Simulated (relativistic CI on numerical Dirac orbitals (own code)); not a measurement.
**Electric-dipole lines of Mc CV**

Calculated at this level of theory: Dirac-Coulomb-Breit CI, orbitals from a KLI potential per configuration, model QED, unscaled Slater integrals (own radial code, finite nucleus).

CI space (outside the closed core [Ne]): 3s, 3p, 3d, 4s, 4p, 4d, 4f, 5s, 5p, 5d, 5f, 5g, 6s, 6p, 6d, 7s, 7p. Levels of other configurations are missing.

```
λ vac (nm)           Lower           Upper   A (s⁻¹)  E lower (10³ cm⁻¹)  E upper (10³ cm⁻¹)
   0.10449   3p ²P°3/2 [3]   5d ²D5/2 [17]  4.36e+14               31436              127143
   0.10587   3p ²P°1/2 [2]    4d ²D3/2 [9]  3.96e+14                2440               96893
   0.10715    3d ²D3/2 [4]  5f ²F°5/2 [18]  6.13e+14               34029              127359
   0.11271    3d ²D5/2 [5]  5f ²F°7/2 [19]  5.80e+14               39134              127861
   0.11885    3s ²S1/2 [1]   4p ²P°1/2 [7]  6.61e+14                   0               84142
   0.14778   3p ²P°3/2 [3]   4d ²D5/2 [10]  8.23e+14               31436               99102
   0.15267    3d ²D3/2 [4]  4f ²F°5/2 [11]  1.71e+15               34029               99529
   0.15277   3p ²P°3/2 [3]    4d ²D3/2 [9]  1.58e+14               31436               96893
   0.16295    3d ²D5/2 [5]  4f ²F°7/2 [12]  1.69e+15               39134              100501
   0.16557    3d ²D5/2 [5]  4f ²F°5/2 [11]  1.10e+14               39134               99529
   0.19329   3p ²P°3/2 [3]    4s ²S1/2 [6]  5.85e+14               31436               83171
   0.19955    3d ²D3/2 [4]   4p ²P°1/2 [7]  2.26e+14               34029               84142
   0.21512   4p ²P°3/2 [8]   6d ²D5/2 [26]  1.03e+14               95916              142402
   0.27395    4s ²S1/2 [6]  5p ²P°1/2 [14]  1.38e+14               83171              119674
   0.31657   3p ²P°1/2 [2]    3d ²D3/2 [4]  1.58e+14                2440               34029
   0.31811    3s ²S1/2 [1]   3p ²P°3/2 [3]  2.05e+14                   0               31436
   0.32023   4p ²P°3/2 [8]   5d ²D5/2 [17]  1.60e+14               95916              127143
   0.32824    4d ²D3/2 [9]  5f ²F°5/2 [18]  2.97e+14               96893              127359
   0.34772   4d ²D5/2 [10]  5f ²F°7/2 [19]  3.13e+14               99102              127861
   0.35263  4f ²F°5/2 [11]   5g ²G7/2 [20]  5.15e+14               99529              127888
   0.36129  4f ²F°7/2 [12]   5g ²G9/2 [21]  5.16e+14              100501              128180
   0.37838   4d ²D5/2 [10]  5p ²P°3/2 [15]  4.08e+13               99102              125530
   0.42947   4p ²P°3/2 [8]   5s ²S1/2 [13]  1.85e+14               95916              119200
   0.43897    4d ²D3/2 [9]  5p ²P°1/2 [14]  1.03e+14               96893              119674
   0.59270  5p ²P°3/2 [15]   6d ²D5/2 [26]  4.54e+13              125530              142402
   0.69766   5d ²D5/2 [17]  6p ²P°3/2 [24]  1.98e+13              127143              141477
   0.78420   4p ²P°1/2 [7]    4d ²D3/2 [9]  4.41e+13               84142               96893
   0.78461    4s ²S1/2 [6]   4p ²P°3/2 [8]  4.76e+13               83171               95916
   0.80863  5p ²P°3/2 [15]   6s ²S1/2 [22]  7.10e+13              125530              137897
   0.82268   5d ²D3/2 [16]  6p ²P°1/2 [23]  4.66e+13              126006              138161
    1.1608   6d ²D5/2 [26]  7p ²P°3/2 [29]  1.02e+13              142402              151017
    1.2991   3p ²P°3/2 [3]    3d ²D5/2 [5]  3.15e+12               31436               39134
    1.3651  6p ²P°3/2 [24]   7s ²S1/2 [27]  3.16e+13              141477              148802
    1.3850   6d ²D3/2 [25]  7p ²P°1/2 [28]  2.24e+13              141744              148964
    1.5793  5p ²P°1/2 [14]   5d ²D3/2 [16]  1.48e+13              119674              126006
    1.5798   5s ²S1/2 [13]  5p ²P°3/2 [15]  1.51e+13              119200              125530
    2.7911  6p ²P°1/2 [23]   6d ²D3/2 [25]  5.89e+12              138161              141744
    2.7934   6s ²S1/2 [22]  6p ²P°3/2 [24]  5.85e+12              137897              141477
    3.1386   4p ²P°3/2 [8]   4d ²D5/2 [10]  9.56e+11               95916               99102
    3.7936    4d ²D3/2 [9]  4f ²F°5/2 [11]  3.28e+11               96893               99529
    4.5149   7s ²S1/2 [27]  7p ²P°3/2 [29]  2.62e+12              148802              151017
    6.1999  5p ²P°3/2 [15]   5d ²D5/2 [17]  3.42e+11              125530              127143
    7.3891   5d ²D3/2 [16]  5f ²F°5/2 [18]  1.58e+11              126006              127359
    10.805  6p ²P°3/2 [24]   6d ²D5/2 [26]  1.42e+11              141477              142402
    13.937   5d ²D5/2 [17]  5f ²F°7/2 [19]  2.56e+10              127143              127861
```

Terms are leading LS components. Brackets give the number of a level in order of energy, since labels repeat. The list gives strong lines, with weight on those to low levels, without lines whose two gauges differ by over a factor of 2.5. Levels whose partners in the same complex of configurations lie outside the list can be far off, and so can their lines. Rates are taken at the computed energies, electric ones in the length gauge.

At this charge energies of transitions that change n are usually good to better than 1 %, and those within a shell (Δn = 0) to a few per cent.

(1) From the table, what is the radiative lifetime of 5d ²D5/2?

## Answers

(1) The listed rates from this level add up to about 5.96e+14 s⁻¹, 97 % of its decay; with all channels τ = 1.63e-15 s.

Cost: the calculation behind this took 1.6 s (wall time) on one thread (processor not recorded).
